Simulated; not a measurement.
A series at Sn: from tetramethyltin, ligands are replaced one by one, each step taking up HCl and setting free CH₄; n counts the steps. PBE0-D4/def2-TZVP geometries.

```csv
n,molecule,"HOMO energy, ωB97M-V/def2-TZVPP (eV)"
0,`[CH3][Sn]([CH3])([CH3])[CH3]`,-9.85
1,`[CH3][Sn]([CH3])([CH3])[Cl]`,-10.08
2,`[CH3][Sn]([CH3])([Cl])[Cl]`,?
3,`[CH3][Sn]([Cl])([Cl])[Cl]`,-11.23
4,`[Cl][Sn]([Cl])([Cl])[Cl]`,-12.05
```

Question: By hand: fit a straight line y = ȳ + b (n − n̄) to the 4 given rows and predict n = 2.

Answer: n̄ = 2.000, ȳ = -10.803; Σ(n − n̄)(y − ȳ) = -5.550, Σ(n − n̄)² = 10.000, so b = -0.555 eV a step. Prediction: -10.803 + (-0.555) × (0.000) = -10.80 eV.

Question: By hand: compare with the computed value, -10.48 eV, and give the steps along the whole series.

Answer: The line misses by 0.32 eV (computed minus predicted). Steps: -0.23, -0.40, -0.75, -0.82 eV.

The steps grow at each stage, from -0.23 to -0.82 eV, so the series is curved. The highest orbital can change its character along such a series. The miss is 14.5 % of the series' range.

Wall times of runs on species here: PBE0-D4/def2-TZVP vibrational analysis (3 runs), 2.1 to 2.9 min each. They ran on 2 to 4 threads of AMD EPYC 7R13 or Intel Xeon Platinum 8488C, plus one NVIDIA H100 GPU for 2 of the runs. Shared hosts and GPUs; development build.
